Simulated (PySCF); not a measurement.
C₃H₉NOSi, SMILES CN1C[SiH](O)C1. Atoms are numbered in the order given.

```xyz
15

C     -2.4869     0.3074     0.0000
N     -1.0447     0.3419     0.0000
C     -0.3634    -0.2744    -1.1564
Si     1.1290    -0.4536     0.0000
O      2.2392     0.7870     0.0000
C     -0.3634    -0.2744     1.1564
H     -2.8895    -0.7334     0.0000
H     -2.8781     0.8236     0.8920
H     -2.8781     0.8236    -0.8920
H     -0.3470     0.3669    -2.0552
H     -0.8008    -1.2617    -1.4441
H      1.9532    -1.6908     0.0000
H      1.8628     1.6758     0.0000
H     -0.3470     0.3669     2.0552
H     -0.8008    -1.2617     1.4441
```

Geometry optimised at r2SCAN-D4/def2-SVP. This is a generated structure with no PubChem entry under its InChIKey; it may be hypothetical. One conformer was computed; it need not be the lowest.

Level of theory: HF/def2-TZVP in PySCF.

Atomic charges (e):

```
atom  meta-Löwdin      Löwdin
----  -----------  ----------
C1          -0.15       -0.31
N2          -0.27  (withheld)
C3          -0.35       -0.36
Si4          1.15        0.29
O5          -0.80  (withheld)
C6          -0.35       -0.36
H7           0.06  (withheld)
H8           0.09  (withheld)
H9           0.09  (withheld)
H10          0.09  (withheld)
H11          0.07  (withheld)
H12         -0.15       -0.05
H13          0.35        0.19
H14          0.09  (withheld)
H15          0.07  (withheld)
```

### Question
Complete the blanks. (Estimate from the structure and the level; the computed values follow.)

### Answer

- N2, Löwdin: 0.01
- O5, Löwdin: -0.17
- H7, Löwdin: 0.09
- H8, Löwdin: 0.11
- H9, Löwdin: 0.11
- H10, Löwdin: 0.11
- H11, Löwdin: 0.11
- H14, Löwdin: 0.11
- H15, Löwdin: 0.11

Computed Mayer and Wiberg (Löwdin basis) orders of the bonds:
```tsv
bond	Mayer	Wiberg
C1–N2	0.96	1.35
N2–C3	0.90	1.24
C3–Si4	0.94	1.04
Si4–O5	1.07	1.60
N2–C6	0.90	1.24
Si4–C6	0.94	1.04
C1–H7	0.99	0.92
C1–H8	0.99	0.92
C1–H9	0.99	0.92
C3–H10	0.98	0.91
C3–H11	0.96	0.88
Si4–H12	0.98	0.92
O5–H13	0.86	1.02
C6–H14	0.98	0.91
C6–H15	0.96	0.88
```
